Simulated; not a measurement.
Reactions of CH5GeNO, SMILES `O=C[NH][GeH3]`.

Gas-phase electronic energies from the program, PBE0-D4/def2-TZVP geometries. CBS: MP2 limit from def2 TZ/QZ plus the TZ coupled-cluster correction, frozen cores. This one scheme is used for every species. DFT in def2-TZVPP. Elements past krypton have def2 core potentials. For Ge, Sb, Se outer-core shells are correlated without core-valence functions, which leaves a few kJ/mol of doubt a bond. Scalar relativity is left out up to krypton. One conformer a species, not always the lowest.

```json
{"reaction": "`O=C[NH][GeH3]` + `O[SiH2]F` → `F[SiH2][O][GeH3]` + `NC=O`", "r2SCAN-D4 (kJ/mol)": "-24", "PBE0-D4 (kJ/mol)": "-22", "CCSD(T)/CBS(def2) (kJ/mol)": "-20"}
{"reaction": "`O=C[NH][GeH3]` + CH₃SH → `CSC=O` + `[NH2][GeH3]`", "r2SCAN-D4 (kJ/mol)": "30", "PBE0-D4 (kJ/mol)": "35", "CCSD(T)/CBS(def2) (kJ/mol)": "34"}
{"reaction": "`O=C[NH][GeH3]` + `OC(O)F` → `OC(F)[O][GeH3]` + `NC=O`", "r2SCAN-D4 (kJ/mol)": "-22", "PBE0-D4 (kJ/mol)": "-18", "CCSD(T)/CBS(def2) (kJ/mol)": "-15"}
{"reaction": "`O=C[NH][GeH3]` + `C[CH2][SbH2]` → `C[CH2][GeH3]` + `O=C[NH][SbH2]`", "r2SCAN-D4 (kJ/mol)": "6", "PBE0-D4 (kJ/mol)": "8", "CCSD(T)/CBS(def2) (kJ/mol)": "9"}
{"reaction": "`O=C[NH][GeH3]` + `N[SiH](O)O` → `O[SiH](O)[NH][GeH3]` + `NC=O`", "r2SCAN-D4 (kJ/mol)": "4", "PBE0-D4 (kJ/mol)": "3", "CCSD(T)/CBS(def2) (kJ/mol)": "7"}
{"reaction": "`O=C[NH][GeH3]` + `NBC(F)F` → `F[CH](F)[GeH3]` + `NBNC=O`", "r2SCAN-D4 (kJ/mol)": "-30", "PBE0-D4 (kJ/mol)": "-30", "CCSD(T)/CBS(def2) (kJ/mol)": "-25"}
{"reaction": "`O=C[NH][GeH3]` + `O[SiH2]O` → `O[SiH2][O][GeH3]` + `NC=O`", "r2SCAN-D4 (kJ/mol)": "-23", "PBE0-D4 (kJ/mol)": "-21", "CCSD(T)/CBS(def2) (kJ/mol)": "-18"}
{"reaction": "`O=C[NH][GeH3]` + `CBF` → `C[B](F)[GeH3]` + `NC=O`", "r2SCAN-D4 (kJ/mol)": "22", "PBE0-D4 (kJ/mol)": "18", "CCSD(T)/CBS(def2) (kJ/mol)": "30"}
{"reaction": "`O=C[NH][GeH3]` + H₂Se → `[GeH3][SeH]` + `NC=O`", "r2SCAN-D4 (kJ/mol)": "-45", "PBE0-D4 (kJ/mol)": "-50", "CCSD(T)/CBS(def2) (kJ/mol)": "-38"}
{"reaction": "`O=C[NH][GeH3]` + `[SiH3]CC=S` → `S=C[CH2][GeH3]` + `O=CN[SiH3]`", "r2SCAN-D4 (kJ/mol)": "-26", "PBE0-D4 (kJ/mol)": "-25", "CCSD(T)/CBS(def2) (kJ/mol)": "-29"}
```

Largest T1 diagnostic: 0.017, for `O=C[NH][SbH2]`.

Wall-clock times of runs on species here (3 to 12 atoms): PBE0-D4/def2-TZVPP single point (26 runs), 0.3 to 5.5 s each on 2 to 4 threads, plus one NVIDIA H100 GPU for one of the runs; r2SCAN-D4/def2-TZVPP single point (26 runs), 0.55 to 11 s each on 2 to 4 threads, plus one NVIDIA H100 GPU for one of the runs; CCSD(T)/def2-TZVPP single point (26 runs), 1.4 s to 4.7 min each on 2 to 4 threads, plus one NVIDIA H100 GPU for 2 of the runs; PBE0-D4/def2-TZVP vibrational analysis (24 runs), 4.5 s to 4.6 min each on 2 to 4 threads. They ran on various AMD EPYC, Arm Neoverse and Intel Xeon processors (where recorded). Some hosts and some GPUs were shared with other jobs. The program was a development build.
